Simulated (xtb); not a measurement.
xtb input (GFN1-xTB):

```bash
xtb mol.xyz --gfn 1 --sp --chrg 0 --uhf 1
```
mol.xyz:
```
8

C     -1.87478376    -0.18471468     0.29341590
C     -0.66567436     0.14145792    -0.25313425
F     -0.62670508     0.81881962    -1.42159782
C      0.57897528    -0.15041800     0.26742457
F      1.71730434     0.18533063    -0.29660950
F      0.74019640    -0.80562740     1.40036615
H     -1.92370605    -0.72489789     1.22500218
H     -2.78455788     0.10024079    -0.21066894
```

Output:

```
           -------------------------------------------------
          |                Calculation Setup                |
           -------------------------------------------------

           -------------------------------------------------
          |                 G F N 1 - x T B                 |
           -------------------------------------------------

        Reference                      10.1021/acs.jctc.7b00118
      * Hamiltonian:
        H0-scaling (s, p, d)           1.850000    2.250000    2.000000
        zeta-weighting                 0.000000
      * Dispersion:
        s8                             2.400000
        a1                             0.630000
        a2                             5.000000
        s9                             0.000000
      * Repulsion:
        kExp                           1.500000
        rExp                           1.000000
      * Coulomb:
        alpha                          2.000000
        third order                    atomic
        anisotropic                    false
      * Halogen bond correction:
        rad-scale                      1.300000
        damping                        0.440000

          ...................................................
          :                      SETUP                      :
          :.................................................:
          :  # basis functions                  28          :
          :  # atomic orbitals                  28          :
          :  # shells                           16          :
          :  # electrons                        35          :
          :  # halogen bonds                     0          :
          :  max. iterations                   250          :
          :  Hamiltonian                  GFN1-xTB          :
          :  restarted?                      false          :
          :  GBSA solvation                  false          :
          :  PC potential                    false          :
          :  electronic temp.          300.0000000     K    :
          :  accuracy                    1.0000000          :
          :  -> integral cutoff          0.2500000E+02      :
          :  -> integral neglect         0.1000000E-07      :
          :  -> SCF convergence          0.1000000E-05 Eh   :
          :  -> wf. convergence          0.2000000E-04 e    :
          :  Broyden damping             0.4000000          :
          :  net charge                          0          :
          :  unpaired electrons                  1          :
          ...................................................

 iter      E             dE          RMSdq      gap      omega  full diag
   1    -22.8001111 -0.228001E+02  0.851E+00    4.36       0.0  T
   2    -22.8749294 -0.748183E-01  0.499E+00    4.12       1.0  T
   3    -22.8692470  0.568242E-02  0.262E+00    4.07       1.0  T
   4    -22.8906078 -0.213609E-01  0.195E-01    4.14       1.0  T
   5    -22.8909377 -0.329856E-03  0.731E-02    4.09       1.0  T
   6    -22.8909566 -0.188575E-04  0.172E-02    4.10       2.1  T
   7    -22.8909573 -0.708060E-06  0.932E-04    4.10      37.9  T
   8    -22.8909573 -0.625506E-08  0.369E-04    4.10      95.7  T
   9    -22.8909573 -0.418829E-09  0.862E-05    4.10     410.1  T
  10    -22.8909573 -0.978986E-10  0.425E-06    4.10    8322.1  T

   *** convergence criteria satisfied after 10 iterations ***

         #    Occupation            Energy/Eh            Energy/eV
      -------------------------------------------------------------
         1        2.0000           -0.9176228             -24.9698
       ...           ...                  ...                  ...
        12        2.0000           -0.5879830             -15.9998
        13        2.0000           -0.5848596             -15.9148
        14        2.0000           -0.5824972             -15.8506
        15        2.0000           -0.5459968             -14.8573
        16        2.0000           -0.5295977             -14.4111
        17        2.0000           -0.4845517             -13.1853
        18        1.0000           -0.3829606             -10.4209 (HOMO)
        19                         -0.2323473              -6.3225 (LUMO)
        20                         -0.1334399              -3.6311
        21                         -0.0900950              -2.4516
        22                         -0.0804344              -2.1887
        23                         -0.0408714              -1.1122
       ...                                ...                  ...
        28                          0.5093072              13.8590
      -------------------------------------------------------------
                  HL-Gap            0.1506132 Eh            4.0984 eV
             Fermi-level           -0.3707051 Eh          -10.0874 eV

 SCC (total)                   0 d,  0 h,  0 min,  0.010 sec
 SCC setup                      ...        0 min,  0.000 sec (  0.711%)
 Dispersion                     ...        0 min,  0.000 sec (  0.360%)
 classical contributions        ...        0 min,  0.000 sec (  0.116%)
 integral evaluation            ...        0 min,  0.006 sec ( 57.226%)
 iterations                     ...        0 min,  0.001 sec ( 14.951%)
 molecular gradient             ...        0 min,  0.002 sec ( 24.835%)
 printout                       ...        0 min,  0.000 sec (  1.678%)

         :::::::::::::::::::::::::::::::::::::::::::::::::::::
         ::                     SUMMARY                     ::
         :::::::::::::::::::::::::::::::::::::::::::::::::::::
         :: total energy             -22.755695907678 Eh    ::
         :: gradient norm              0.011743470043 Eh/a0 ::
         :: HOMO-LUMO gap              4.098395124154 eV    ::
         ::.................................................::
         :: SCC energy               -22.890957274703 Eh    ::
         :: -> electrostatic           0.046930831175 Eh    ::
         :: repulsion energy           0.137248840408 Eh    ::
         :: dispersion energy         -0.001987473383 Eh    ::
         :: halogen bond corr.         0.000000000000 Eh    ::
         :: add. restraining           0.000000000000 Eh    ::
         :: total charge              -0.000000000000 e     ::
         :::::::::::::::::::::::::::::::::::::::::::::::::::::

           -------------------------------------------------
          |                Property Printout                |
           -------------------------------------------------

    * Orbital Energies and Occupations

         #    Occupation            Energy/Eh            Energy/eV
      -------------------------------------------------------------
         1        2.0000           -0.9176228             -24.9698
       ...           ...                  ...                  ...
         6        2.0000           -0.6631000             -18.0439
         7        2.0000           -0.6474596             -17.6183
         8        2.0000           -0.6468828             -17.6026
         9        2.0000           -0.6266829             -17.0529
        10        2.0000           -0.5947413             -16.1837
        11        2.0000           -0.5911874             -16.0870
        12        2.0000           -0.5879830             -15.9998
        13        2.0000           -0.5848596             -15.9148
        14        2.0000           -0.5824972             -15.8506
        15        2.0000           -0.5459968             -14.8573
        16        2.0000           -0.5295977             -14.4111
        17        2.0000           -0.4845517             -13.1853
        18        1.0000           -0.3829606             -10.4209 (HOMO)
        19                         -0.2323473              -6.3225 (LUMO)
Note: The following floating-point exceptions are signalling: IEEE_DENORMAL
normal termination of xtb
        20                         -0.1334399              -3.6311
        21                         -0.0900950              -2.4516
        22                         -0.0804344              -2.1887
        23                         -0.0408714              -1.1122
        24                          0.1018507               2.7715
        25                          0.2669539               7.2642
        26                          0.2989919               8.1360
        27                          0.4388877              11.9427
        28                          0.5093072              13.8590
      -------------------------------------------------------------
                  HL-Gap            0.1506132 Eh            4.0984 eV
             Fermi-level           -0.3707051 Eh          -10.0874 eV

  Mulliken/CM5 charges         n(s)   n(p)   n(d)
     1C    -0.12373 -0.22011   1.045  3.078  0.000
     2C     0.22023  0.23395   1.030  2.750  0.000
     3F    -0.24430 -0.26721   1.827  5.417  0.000
     4C     0.41875  0.45936   0.990  2.592  0.000
     5F    -0.19338 -0.21490   1.814  5.379  0.000
     6F    -0.21000 -0.23258   1.817  5.393  0.000
     7H     0.06198  0.11680   0.938  0.000  0.000
     8H     0.07044  0.12468   0.930  0.000  0.000

Wiberg/Mayer (AO) data.
largest (>0.10) Wiberg bond orders for each atom

 ---------------------------------------------------------------------------
     #   Z sym  total        # sym  WBO       # sym  WBO       # sym  WBO
 ---------------------------------------------------------------------------
     1   6 C    3.776 --     2 C    1.502     8 H    0.977     7 H    0.977
                             4 C    0.194
     2   6 C    3.872 --     1 C    1.502     4 C    1.341     3 F    0.938
     3   9 F    1.065 --     2 C    0.938
     4   6 C    3.600 --     2 C    1.341     5 F    1.017     6 F    1.000
                             1 C    0.194
     5   9 F    1.161 --     4 C    1.017
     6   9 F    1.142 --     4 C    1.000
     7   1 H    0.999 --     1 C    0.977
     8   1 H    0.998 --     1 C    0.977
 ---------------------------------------------------------------------------

Topologies differ in total number of bonds
Writing topology from bond orders to xtbtopo.mol

 dipole moment from electron density (au)
     X       Y       Z
  -0.4868  -0.2188   0.3711  total (Debye):    1.652

           -------------------------------------------------
          | TOTAL ENERGY              -22.755695907678 Eh   |
          | GRADIENT NORM               0.011743470043 Eh/α |
          | HOMO-LUMO GAP               4.098395124154 eV   |
           -------------------------------------------------

------------------------------------------------------------------------
------------------------------------------------------------------------
 total:
 SCF:
```
